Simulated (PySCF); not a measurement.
In(H)2(Me)(PH3) (CH₈InP), SMILES P.[InH2][CH3] (of its parts, which are bonded in the computed structure), neutral, multiplicity 1.

Geometry optimised at B3LYP-D3(BJ)/def2-SVP. The structure was generated by enumeration; whether it is a known compound was not checked. The def2 effective core potentials stand for the cores of In; spin–orbit coupling is left out.

Two levels are set side by side: TDDFT-PBE/def2-SVPD (PySCF) and TDDFT-B3LYP/def2-SVPD (PySCF). Vertical, same geometry. The lowest singlet is HOMO→LUMO 99 % with PBE and HOMO→LUMO 97 % with the other functional; states are paired by order. Differences are taken from unrounded values.

```tsv
quantity	TDDFT-PBE
lowest singlet excitation (eV)	4.91
lowest triplet excitation (TDA) (eV)	4.73
first bright state (f over 0.05) (eV)	6.41
its oscillator strength	0.08
```

Question: These are the TDDFT-PBE values. What does TDDFT-B3LYP give? (The exact figures need the calculation; the answer reports its results.)

Answer: 
| quantity | TDDFT-B3LYP | TDDFT-PBE minus TDDFT-B3LYP |
|---|---|---|
| lowest singlet excitation (eV) | 5.34 | -0.43 |
| lowest triplet excitation (TDA) (eV) | 5.11 | -0.39 |
| first bright state (f over 0.05) (eV) | 6.46 | -0.04 |
| its oscillator strength | 0.06 | 0.01 |

A lower first singlet is the usual sign of a functional without exact exchange. Differences between two approximate levels are no errors against the true value.

Rough cost on one machine, each run with all the roots and properties that it gave: TDDFT-B3LYP against TDDFT-PBE about 2 times.
